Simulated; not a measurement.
Task: These are the eigenvalues of the occupied orbitals of an atom or ion with whole-number occupations (hartree). All-electron calculation, scalar-relativistic Kohn-Sham, exchange-only LDA, spin-polarised, spherical densities, point nucleus. Program: a radial shooting solver on a logarithmic mesh with Libxc functionals.

| orbital | eigenvalue |
|---|---|
| 1s down | -5256.846 |
| 1s up | -5256.846 |
| 2s up | -1020.504 |
| 2s down | -1020.501 |
| 2p up | -819.4555 |
| 2p down | -819.4532 |
| 3s up | -268.7261 |
| 3s down | -268.6899 |
| 3p up | -214.0572 |
| 3p down | -214.0190 |
| 3d up | -173.0540 |
| 3d down | -173.0227 |
| 4s up | -75.93763 |
| 4s down | -75.91082 |
| 4p up | -58.15951 |
| 4p down | -58.13426 |
| 4d up | -42.55165 |
| 4d down | -42.52351 |
| 4f up | -26.77595 |
| 4f down | -26.73719 |
| 5s up | -21.94872 |
| 5s down | -21.83052 |
| 5p up | -16.18372 |
| 5p down | -16.04020 |
| 5d up | -10.73508 |
| 5d down | -10.57671 |
| 6s up | -7.25708 |
| 6s down | -7.13220 |
| 5f up | -5.57210 |
| 6p up | -5.55832 |
| 6p down | -5.46691 |

Which element is it, and in what charge state? The configuration may be excited. Open shells, if any, are filled with parallel spins first.

Result: Z = 100, fermium, charge +9: Fm9+ in [Rn] 5f5. The list shows which subshells hold electrons but not how many an open one holds; the 1s level, -5256.8 hartree, gives Z - s = 102.5 by -(Z - s)^2/2, which with screening and relativity narrows Z to a few neighbours, and the depths of the outer levels then fix element, charge and occupations together.

The calculation behind this needed 0.36 s of wall time on one thread (processor not recorded).
